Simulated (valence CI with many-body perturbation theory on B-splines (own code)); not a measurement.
# Og XXXVII: key properties

Method: configuration interaction combined with many-body perturbation theory (CI+MBPT): four valence electrons over a frozen Dirac-Fock core [Xe] 4f14 5d10, a basis of 7 s, 7 p, 7 d, 7 f, 4 g, 2 h functions for each j, with the one-electron correlation potential Σ1, the two-electron term Σ2, the three-electron term Σ3, Breit, model QED; selected CI, second order for the rest, scaled by the run's own slope (own B-spline code, finite nucleus).

No measured spectrum was set against this ion. As an estimate, large intervals hold to a few tenths of a per cent, small ones and those within an open d or f shell to about a per cent. The start configuration was taken from a lighter ion of the sequence.

Levels are named by their leading jj configuration (3d3/2^4 stands for four electrons in 3d with j = 3/2), which in mixed levels can hold well under half, so a name can repeat and another be missing.

Rates and lifetimes use the calculated energies. Strong lines usually hold to 10 to 20 %, long lifetimes can be off by a factor of two.

Q: What is the ground level?

A: (5f5/2^4) J=4, composition 39 % 5f4 3H + 38 % 5f4 5I + 9 % 5f4 1G, g = 0.783.

Q: What is the ionisation energy?

A: 1137.6 eV.

Q: Name the longest-lived excited levels whose lifetime is computed, and their main decay.

A: (5f5/2^4) J=2 at 22452 cm⁻¹ lives 108 s, mostly by E2 to (5f5/2^4) J=4; (5f5/2^3 5f7/2) J=8 at 115110 cm⁻¹ lives 5.38 s, mostly by M1 to (5f5/2^3 5f7/2) J=7; (5f5/2^3 5f7/2) J=7 at 112200 cm⁻¹ lives 1.05 s, mostly by M1 to (5f5/2^3 5f7/2) J=6.

Q: How well does LS coupling describe the low levels?

A: Among the lowest 20 levels the leading LS term, summed over configurations, holds 41 % on average. For single configurations the figures are 41 % in LS and 95 % in jj coupling. Terms mix most in the J = 4 level at 165130 cm⁻¹, where the leading one holds 21 %.

Q: Where does the other parity begin?

A: At (5f5/2^3 6s) J=4, 175530 cm⁻¹.

Timing: the calculation behind this took 4.1 min on one thread of Intel Xeon at 2.3 GHz. The host was shared, so the time is rough.
